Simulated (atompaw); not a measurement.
Logarithmic derivatives: francium, PAW (atompaw)

- Element: Fr
- Generator: atompaw 4.2.0.5
- Type: PAW
- Functional: LDA (PW92)
- Relativity: scalar-relativistic
- Frozen core: [Xe] 4f14 5d10 6s2
- Valence charge: 7
- Reference configuration: 6p6 6d0 7s1 7p0
- Partial waves: 7s (bound): rc 3.00 bohr; 7s channel at 1.3 Ry: rc 3.00 bohr; 6p (bound): rc 2.80 bohr; 7p (bound, empty): rc 3.00 bohr; 6d (bound, empty): rc 3.00 bohr; 6d channel at 2.4 Ry: rc 3.00 bohr
- Local potential: vpsmatchnc scheme with l = 3 at 0 Ry, radius 2.15 bohr
- Core correction: smooth core density matched at 2.50 bohr
- Augmentation charge: besselshape compensation charge, radius 2.55 bohr; PAW radius 3.00 bohr; waves and projectors: custom polynom vanderbiltortho

The phase is arctan(r·u′/u) with u = r·R(r), unwrapped; energies in Ry, scanned from -3 to 5 Ry. A pole is an energy at which the radial function vanishes at the test radius. The pseudo phase is shifted by a multiple of π to meet the all-electron one at the reference energy, and phase errors are pseudo minus all-electron; the curves can meet again beyond the range given. Levels narrower than the energy grid can be missing from the lists of poles.

Problem. For each channel, where are the poles, and over which energies does the pseudopotential scatter like the atom?

Solution.

```tsv
channel	radius (bohr)	reference energy (Ry)	poles, all-electron	poles, pseudo	unbroken range about the reference energy with phases within 0.05 rad	phase error 1 Ry above the reference energy (rad)
s	3.00	-0.17	-1.90, 3.95	-1.93, 3.87	above -2.0	-0.000
p	3.00	-0.05	-0.31	-0.31	below 2.3	-0.000
d	3.00	-0.02	1.87	1.87	below 4.3	-0.001
```

Note: ghost states, extra bound levels that the all-electron valence spectrum of the same l lacks: s at -459.4 eV, p at -51.1 eV, s at -29.2 eV. A true bound ghost makes a file unfit for plane-wave use.

Phases in the d channel:

```csv
E (Ry),all-electron,pseudo
-3.00,1.371,1.369
-2.76,1.361,1.360
-2.52,1.350,1.349
-2.28,1.337,1.336
-2.04,1.322,1.321
-1.80,1.303,1.302
-1.56,1.280,1.280
-1.32,1.251,1.250
-1.08,1.212,1.212
-0.84,1.158,1.157
-0.60,1.075,1.075
-0.36,0.937,0.937
-0.12,0.673,0.673
0.12,0.126,0.126
0.36,-0.609,-0.610
0.60,-1.054,-1.055
0.84,-1.270,-1.271
1.08,-1.389,-1.390
1.32,-1.465,-1.466
1.56,-1.519,-1.519
1.80,-1.560,-1.560
2.04,-1.595,-1.595
2.28,-1.625,-1.625
2.52,-1.655,-1.655
2.76,-1.684,-1.689
3.00,-1.716,-1.711
3.24,-1.752,-1.747
3.48,-1.796,-1.789
3.72,-1.855,-1.843
3.96,-1.939,-1.920
4.20,-2.076,-2.039
4.44,-2.331,-2.252
4.68,-2.853,-2.682
4.92,-3.585,-3.393
```

The atompaw run behind this took 54 s of wall time on one thread (processor not recorded).
